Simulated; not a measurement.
All-electron atom: the mendelevium ion Md+ in [Rn] 5f13 6d1 (not the ground configuration).

All-electron calculation, scalar-relativistic Kohn-Sham, PBE, spin-polarised, spherical densities, point nucleus; open shells are filled with parallel spins first (spin-orbit coupling, left out, can overturn this in heavy ions). Program: a radial shooting solver on a logarithmic mesh with Libxc functionals.

Energy parts (Ry):
total: -71307.2693
kinetic: 88186.6045
electron-nucleus: -184500.7014
Hartree: 26129.6503
exchange-correlation: -1122.8226

Orbitals (lengths in bohr, moments of r in powers of bohr; r(90%) holds 90 % of the orbital's charge):
| orbital | occ. | eigenvalue (Ry) | r(90%) |
|---|---|---|---|
| 1s up | 1 | -10782.17 | 0.0221 |
| 1s down | 1 | -10782.17 | 0.0221 |
| 2s up | 1 | -2092.242 | 0.0776 |
| 2s down | 1 | -2092.241 | 0.0776 |
| 2p up | 3 | -1668.456 | 0.0779 |
| 2p down | 3 | -1668.455 | 0.0779 |
| 3s up | 1 | -543.6062 | 0.188 |
| 3s down | 1 | -543.5957 | 0.188 |
| 3p up | 3 | -428.6016 | 0.202 |
| 3p down | 3 | -428.5903 | 0.202 |
| 3d up | 5 | -344.0946 | 0.190 |
| 3d down | 5 | -344.0853 | 0.190 |
| 4s up | 1 | -145.9088 | 0.392 |
| 4s down | 1 | -145.9018 | 0.392 |
| 4p up | 3 | -108.5623 | 0.433 |
| 4p down | 3 | -108.5565 | 0.433 |
| 4d up | 5 | -76.35680 | 0.457 |
| 4d down | 5 | -76.35027 | 0.457 |
| 4f up | 7 | -43.99786 | 0.459 |
| 4f down | 7 | -43.98756 | 0.459 |
| 5s up | 1 | -33.92690 | 0.782 |
| 5s down | 1 | -33.89547 | 0.782 |
| 5p up | 3 | -21.94106 | 0.897 |
| 5p down | 3 | -21.90161 | 0.897 |
| 5d up | 5 | -10.86881 | 1.06 |
| 5d down | 5 | -10.82403 | 1.06 |
| 5f up | 7 | -0.86574 | 1.76 |
| 5f down | 6 | -0.81710 | 1.76 |
| 6s up | 1 | -5.02567 | 1.75 |
| 6s down | 1 | -4.97947 | 1.75 |
| 6p up | 3 | -2.32876 | 2.32 |
| 6p down | 3 | -2.28055 | 2.31 |
| 6d up | 1 | -0.43689 | 5.06 |
| 6d down | 0 | -0.38051 | 4.95 |
| 7s up | 0 | -0.70601 | 5.08 |
| 7s down | 0 | -0.64945 | 5.02 |
| 7p up | 0 | -0.38054 | 7.38 |

The highest occupied level is 6d up at -5.944 eV. The configuration is held as typed, so some empty levels lie below it. Summed over all electrons, <r^2> = 64.74 bohr^2, which gives a Langevin (diamagnetic) susceptibility term of -51.3 x 10^-6 cm^3/mol.

Cost: the run behind this needed 0.49 s of wall time on one thread (processor not recorded).
